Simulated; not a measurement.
Reactions of `C[NH][Al]([F])[F]`.

Calculated with an electronic-structure code (gas phase, PBE0-D4/def2-TZVP geometries, no zero-point term in ΔE). CCSD(T)/CBS adds triple-zeta CCSD(T) − MP2 to the extrapolated MP2 energy (def2 sets, frozen cores). Small cases extrapolate CCSD(T) itself. def2 core potentials past Kr. For Br, Sn outer-core shells are correlated without core-valence functions, which leaves a few kJ/mol of doubt a bond. Scalar relativity is left out up to krypton. One conformer a species, not always the lowest.

```
                                                                       reaction  CCSD/CBS(def2) (kJ/mol)  CCSD(T)/CBS(def2) (kJ/mol)
                               `C[NH][Al]([F])[F]` + H₂ → `C[NH][AlH][F]` + H–F                      159                         159
                                    `C[NH][Al]([F])[F]` → `[F][AlH][F]` + `C=N`                      213                         212
`C[NH][Al]([F])[F]` + `[OH][SnH2][Br]` → `[F][Al]([F])[Br]` + `C[NH][SnH2][OH]`                       50                          48
                        `C[NH][Al]([F])[F]` + `CCF` → `[F][AlH][F]` + `CNC(C)F`                      103                         101
           `C[NH][Al]([F])[F]` + `C[SiH2]C#N` → `C[NH][AlH][F]` + `N#C[SiH2]CF`                      308                         307
              `C[NH][Al]([F])[F]` + `OCC1CC1` → `[F][Al]([F])[CH]1CC1` + `CNCO`                       96                          94
                        `C[NH][Al]([F])[F]` + HBr → `[F][Al]([F])[Br]` + CH₃NH₂                      -63                         -62
                         `C[NH][Al]([F])[F]` + HBr → `C[NH][Al]([F])[Br]` + H–F                       19                          17
                      `C[NH][Al]([F])[F]` + CH₃SH → `C[S][Al]([F])[F]` + CH₃NH₂                      -11                         -13
             `C[NH][Al]([F])[F]` + `BC(=O)O` → `BC(=O)OC` + `[NH2][Al]([F])[F]`                       -3                          -4
```

Largest T1 diagnostic: 0.019, for `BC(=O)O`.

Extrapolated directly: `C[NH][Al]([F])[F]` → `[F][AlH][F]` + `C=N`.

Wall-clock times of runs on species here (2 to 13 atoms): PBE0-D4/def2-TZVP relaxation (24 runs), 0.15 to 71 s each; PBE0-D4/def2-TZVP vibrational analysis (20 runs), 0.15 s to 4.4 min each. They ran on 2 to 4 threads of various AMD EPYC, Arm Neoverse and Intel Xeon processors (where recorded). Some hosts were shared, so the times are rough. The program was a development build.
